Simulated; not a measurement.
Reactions of C₄H₁₃O₂SbSi, SMILES `CC[O][Sb]([SiH3])[O]CC`.

Gas-phase electronic energies from the program, PBE0-D4/def2-TZVP geometries. CCSD(T)/CBS adds triple-zeta CCSD(T) − MP2 to the extrapolated MP2 energy (def2 sets, frozen cores). This one scheme is used for every species, atoms too. For atomizations the MP2-based limit and the directly extrapolated one differ by several kJ/mol either way, and by 10 to 25 for some Ge, Se and Sn compounds, so smaller differences from it don't rank the levels. Functionals use def2-TZVPP. No spin–orbit coupling; open shells (•) take unrestricted orbitals. Spin–orbit coupling would lower the free atoms: a little for C, O, Si. def2 core potentials past Kr. Bonds to Sb are less sure, by a few kJ/mol each and by 10 to 20 or more in all where they break to atoms, as the def2 sets lack core-valence functions. One conformer a species, not always the lowest.

| reaction | HF/CBS(def2) (kcal/mol) | MP2/CBS(def2) (kcal/mol) | r2SCAN-D4 (kcal/mol) | CCSD/CBS(def2) (kcal/mol) |
| --- | --- | --- | --- | --- |
| `CC[O][Sb]([SiH3])[O]CC` → `CC[O][SbH][SiH3]` + acetaldehyde | 15.9 | 30.7 | 26.5 | 26.9 |
| `CC[O][Sb]([SiH3])[O]CC` + dimethylamine → `CC[O][Sb]([SiH3])[N](C)C` + ethanol | 8.2 | 4.7 | 6.0 | 5.8 |
| `CC[O][Sb]([SiH3])[O]CC` → 4 C• + 13 H• + 2 O• + Sb• + Si• | 1306.1 | 1833.6 | 1814.8 | 1790.5 |
| `CC[O][Sb]([SiH3])[O]CC` + H₂ → `CC[O][SbH][SiH3]` + ethanol | -5.6 | 5.8 | 3.1 | 1.4 |
| `CC[O][Sb]([SiH3])[O]CC` + HCl → `CC[O][Sb]([SiH3])[Cl]` + ethanol | -18.2 | -14.2 | -15.0 | -14.6 |

Problem. Give the CCSD(T)/CBS values in the same order. (Estimate.)

Solution. Computed: 28.1, 5.5, 1817.6, 3.6, -13.8 kcal/mol.

Largest T1 diagnostic: 0.014, for `CC=O`.

Wall times of runs on species here (2 to 22 atoms): PBE0-D4/def2-TZVPP single point (9 runs), 0.05 to 3.6 s each on 2 to 4 threads, plus one NVIDIA H100 GPU for 4 of the runs; PBE0-D4/def2-TZVP vibrational analysis (6 runs), 0.15 s to 1.8 min each on 2 to 4 threads, plus one NVIDIA H100 GPU for one of the runs. They ran on AMD EPYC 7R13 or Arm Neoverse V1 (where recorded). Some hosts and some GPUs were shared with other jobs. The program was a development build.
